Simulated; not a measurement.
Consider the ligand exchange at a W–N bond: `C[O][W]([NH2])(=[O])=[O]` + CH₃OH → `C[O][W](=[O])(=[O])[O]C` + NH₃.

Calculated with an electronic-structure code (gas phase, PBE0-D4/def2-TZVP geometries, no zero-point term in ΔE). CBS: MP2 limit from def2 TZ/QZ plus the TZ coupled-cluster correction, frozen cores. This one scheme is used for every species. DFT in def2-TZVPP. def2 core potentials past Kr. For W outer-core shells are correlated without core-valence functions, which leaves a few kJ/mol of doubt a bond. One conformer a species, not always the lowest.

Problem. Is it downhill or uphill in electronic energy at CCSD(T)/CBS, and by how much? (Best estimate.)

Solution. Computed: Downhill: ΔE = -37.5 kJ/mol.

Problem. What do these levels give: BLYP-D4, B97M-V, r2SCAN0, BHLYP, MP2/def2-QZVPP, SCS-MP2/def2-QZVPP? (Best estimate.)

Solution. The program gave: BLYP-D4 -44.8, B97M-V -45.9, r2SCAN0 -38.8, BHLYP -39.5, MP2/def2-QZVPP -40.3, SCS-MP2/def2-QZVPP -40.3 kJ/mol.

Largest T1 diagnostic among the species: 0.022, so the coupled-cluster value is less sure than usual.

Leaving LDA and LC-ωPBE aside and taking each functional with its dispersion term where it has one, the values spread over 8.6 kJ/mol, from B97M-V to PBE0-D4. At CCSD(T), def2-SVP lies −7.9 kJ/mol from the extrapolated value and def2-TZVPP −2.2 kJ/mol. From BLYP to BHLYP (50 % exact exchange), in def2-TZVPP and without D4, ΔE moves by +3.5 kJ/mol.

Wall-clock times of runs on species here (4 to 13 atoms): BLYP-D4/def2-TZVPP single point (4 runs), 0.46 to 1.9 s each on 2 to 4 threads, plus one NVIDIA H100 GPU for one of the runs; PBE0-D4/def2-TZVP vibrational analysis (4 runs), 7.5 s to 2.4 min each on 2 to 4 threads, plus one NVIDIA H100 GPU for one of the runs. They ran on AMD EPYC 7R13 or Intel Xeon 6975P-C (where recorded). Some hosts and some GPUs were shared, and the program was a development build.
